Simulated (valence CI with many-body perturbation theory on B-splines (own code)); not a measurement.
Lv XIII: input, log and results

Calculated by configuration interaction combined with many-body perturbation theory (CI+MBPT): four valence electrons over a frozen Dirac-Fock core [Rn] 5f14, radial functions for each j: 7 s, 7 p, 8 d, 6 f, 4 g, 1 h, with the one-electron correlation potential Σ1 (screened to all orders), the two-electron term Σ2, the three-electron term Σ3, Breit, model QED; selected single and double excitations, second order for the rest, scaled by the run's own slope (own B-spline code, finite nucleus).

Command, and the settings that its task file holds:

```sh
python run_cv.py task.json out
```

```
atom Lv  Z=116  mass_number=293  rms_radius_fm=6.1226
core [Rn] 5f14
valence 6d4
avg = 1
basis = M
beyond = 1
breit = 1
cap = 32000
capref = 2200
cscale = 1
de = 0.0
dress = 0
eps = 2e-08
extrap = 1
h = 0.27
hh = 1
l2 = 3
lcore = 6
maxit = 60
n2 = 5
natural = 1
nlev = 190
nno = [4, 4, 5, 4, 3, 1]
nroot = 40
nsp = [3, 3, 3, 2, 1, 0]
pt2 = 1
qed = 1
rpa = 1
s1 = 1
s2 = 1
s3 = 1
screen = 1
tol = 2e-05
whole = 1
```

It took 5.6 min on 1 thread of Intel(R) Xeon(R) Processor @ 2.30GHz (shared host).

Log. The first blocks belong to the next ion, which gives the ionisation energy. Fields: 2J, parity (1 odd), roots, reference size, generating configurations, candidates as configurations/state functions, variational space P, stored matrix elements, Davidson steps; e2 is the range of second-order energies in hartree. The first line gives the box (bohr), its intervals, the orbitals and the steps of their self-consistent field. Window is the range of levels sought, series limit the energy at which the first omitted orbital would enter, core excitation an estimate of the first excitation out of the core, left out the lowest levels not solved, and shifts from estimates the range by which levels moved from their first estimate, all in cm⁻¹.

```
rmax 12.1 intervals 61 orbitals 59 references ['6d4', '6d3 7s', '6d2 7s2', '6d3 7p', '6d3 6f'] scf 6 t 2.2
2J=3 par=0 roots 2 ref 41 generators 6 cand 3092/6938 P 874/2138 nnz 0 it 5
2J=3 par=0 roots 2 ref 41 generators 15 cand 5041/12230 P 1378/3393 nnz 2.5e+06 it 5
   second order: generators 32 cand 9191/22000 e2 -0.00002 -0.00001
reference levels 1492, estimated 934, window 644033 1/cm; series limit 1012824, core excitation 469710
2J=0 par=0 roots 10 ref 43 generators 24 cand 17689/37443 P 3446/6399 nnz 3.9e+06 it 5
2J=0 par=0 roots 10 ref 43 generators 74 cand 30101/69221 P 7071/14130 nnz 1.1e+07 it 7
   second order: generators 157 cand 56087/137234 e2 -0.00009 -0.00001
2J=2 par=0 roots 13 ref 94 generators 21 cand 16601/98676 P 1408/6393 nnz 5.4e+06 it 5
2J=2 par=0 roots 13 ref 94 generators 81 cand 36927/214911 P 5605/26672 nnz 5.8e+07 it 8
   second order: generators 153 cand 55477/345288 e2 -0.00014 -0.00003
2J=8 par=0 roots 16 ref 139 generators 25 cand 17849/180751 P 1198/8011 nnz 9.4e+06 it 9
2J=8 par=0 roots 16 ref 139 generators 78 cand 35432/360294 P 4839/31994 nnz 1.1e+08 it 8
   second order: generators 163 cand 60788/683779 e2 -0.00052 -0.00006
2J=4 par=0 roots 22 ref 144 generators 37 cand 22683/180205 P 1331/8019 nnz 8.7e+06 it 6
2J=4 par=0 roots 22 ref 144 generators 110 cand 37251/316069 P 5341/32000 nnz 9.5e+07 it 8
   second order: generators 207 cand 64945/592297 e2 -0.00044 -0.00006
2J=6 par=0 roots 16 ref 145 generators 19 cand 15958/157547 P 1062/8003 nnz 9.5e+06 it 8
2J=6 par=0 roots 16 ref 145 generators 67 cand 36006/362106 P 4409/31994 nnz 1.1e+08 it 8
   second order: generators 140 cand 57130/619372 e2 -0.00051 -0.00007
2J=10 par=0 roots 7 ref 102 generators 12 cand 8727/88275 P 970/6398 nnz 6.1e+06 it 9
2J=10 par=0 roots 7 ref 102 generators 45 cand 27144/257406 P 4218/29043 nnz 8.8e+07 it 8
   second order: generators 96 cand 49575/541908 e2 -0.00017 -0.00006
2J=12 par=0 roots 4 ref 70 generators 8 cand 8386/81198 P 1131/6400 nnz 6.4e+06 it 5
2J=12 par=0 roots 4 ref 70 generators 28 cand 22551/216379 P 3640/23218 nnz 5.9e+07 it 7
   second order: generators 65 cand 41664/419023 e2 -0.00019 -0.00006
2J=4 par=1 roots 38 ref 140 generators 34 cand 17427/141874 P 1198/8026 nnz 8.4e+06 it 10
2J=4 par=1 roots 38 ref 140 generators 109 cand 46127/412173 P 4557/31998 nnz 8.4e+07 it 12
   second order: generators 233 cand 76407/709031 e2 -0.00102 -0.00018
2J=2 par=1 roots 27 ref 103 generators 29 cand 15178/84068 P 1596/7690 nnz 6.6e+06 it 10
...
2J=14 par=1 roots 5 ref 20 generators 40 cand 27413/224898 P 4748/30055 nnz 8.9e+07 it 9
   second order: generators 91 cand 39569/334560 e2 -0.00013 -0.00007
2J=16 par=1 roots 2 ref 7 generators 5 cand 4667/29729 P 1335/6395 nnz 7.1e+06 it 4
2J=16 par=1 roots 2 ref 7 generators 18 cand 14912/107122 P 2527/13820 nnz 3e+07 it 5
   second order: generators 43 cand 27025/200784 e2 -0.00008 -0.00008
2J=18 par=1 roots 1 ref 1 generators 2 cand 3528/26068 P 1162/5208 nnz 6e+06 it 3
2J=18 par=1 roots 1 ref 1 generators 9 cand 10396/66405 P 1670/7916 nnz 1.2e+07 it 5
   second order: generators 24 cand 18787/110785 e2 -0.00008 -0.00008
left out: unestimated 844735, estimated 677713, shifts from estimates -33 to 72
operators 10.8
```

The Davidson iterations converged.

No measured levels were compared; by estimate terms of the open shell hold to 2 to 4 % of their energy, and close levels can change places. Excitations out of the core, of the other parity, are not computed and may begin above about 46.6 eV (a cautious bound); beyond it only levels of the ground parity were kept, without lifetimes. The start configuration was taken from a lighter ion of the sequence.

```yaml
Valence_energy: -34.49266 hartree
Ionisation_energy: 205.76 eV
Reference_configurations_for_the_orbitals: 6d4, 6d3 7s, 6d2 7s2, 6d3 7p, 6d3 6f
Radial_orbitals: 59
Box_radius: 12.06 bohr
Largest_variational_space: 32000
Lowest_levels: (6d3/2^4) J=0 0.0, (6d3/2^3 6d5/2) J=1 49351, (6d3/2^3 6d5/2) J=4 64661, (6d3/2^3 6d5/2) J=2 65014, (6d3/2^3 6d5/2) J=3 69440, (6d3/2^2 6d5/2^2) J=0 [a] 109810, (6d3/2^2 6d5/2^2) J=2 [a] 110430, (6d3/2^2 6d5/2^2) J=4 [a] 113700, (6d3/2^2 6d5/2^2) J=3 [a] 114790, (6d3/2^2 6d5/2^2) J=5 120800, (6d3/2^2 6d5/2^2) J=1 123150, (6d3/2^2 6d5/2^2) J=6 125300, (6d3/2^2 6d5/2^2) J=3 [b] 128580, (6d3/2^2 6d5/2^2) J=2 [b] 129660 cm⁻¹
```

Levels are named by their leading jj configuration (3d3/2^4 stands for four electrons in 3d with j = 3/2), which in mixed levels can hold well under half, so a name can repeat and another be missing. Letters in brackets count levels of one name in rising energy.
